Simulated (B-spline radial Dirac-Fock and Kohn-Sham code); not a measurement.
# The N4-O23O23 Auger spectrum of U

System: the free uranium atom in the configuration [Rn] 5f1 6d3 7s2 (an excited configuration).

Input file task.json (cfg lists n, l and occupation; rrms is the nuclear radius in fm):

```json
{"items": [{
  "Z": 92,
  "q": 0,
  "cfg": [[1, 0, 2], [2, 0, 2], [2, 1, 6], [3, 0, 2], [3, 1, 6], [3, 2, 10], [4, 0, 2], [4, 1, 6], [4, 2, 10], [4, 3, 14], [5, 0, 2], [5, 1, 6], [5, 2, 10], [5, 3, 1], [6, 0, 2], [6, 1, 6], [6, 2, 3], [7, 0, 2]],
  "A": 238,
  "rrms": 5.8571,
  "do": ["binding", "quiet", "double"]
}]}
```

Launch: `python xray_run.py task.json out`

Calculated with a B-spline atomic structure program, using Dirac-Fock energy differences between relaxed states, corrected for Breit and QED terms. The two-hole levels come from diagonalising the Coulomb interaction among the jj configurations; intensities are independent-particle Coulomb rates. Kinetic energies are from the vacuum level. The model has no electron correlation. Open outer shells are spectators and are not coupled to the holes.

| kinetic energy (eV) | J | leading jj holes (weight) | leading LS term (weight) |
| --- | --- | --- | --- |
| 225.9 | 0 | O2O2 (1.00) | ³P0 (0.62) |
| 282.1 | 2 | O2O3 (1.00) | ¹D2 (0.70) |
| 284.9 | 1 | O2O3 (1.00) | ³P1 (1.00) |
| 333.4 | 0 | O3O3 (1.00) | ¹S0 (0.62) |
| 338.8 | 2 | O3O3 (1.00) | ³P2 (0.70) |

The intensity is shared as follows: 282.1 eV 65.7 %, 338.8 eV 19.9 %, 225.9 eV 12.7 %, 284.9 eV 1.0 %, 333.4 eV 0.7 %.

The strongest line, by its leading LS label ¹D2, lies at 282.1 eV. The mean weight of the leading component is 1.00 in jj and 0.73 in LS coupling, so jj labels describe these levels better.
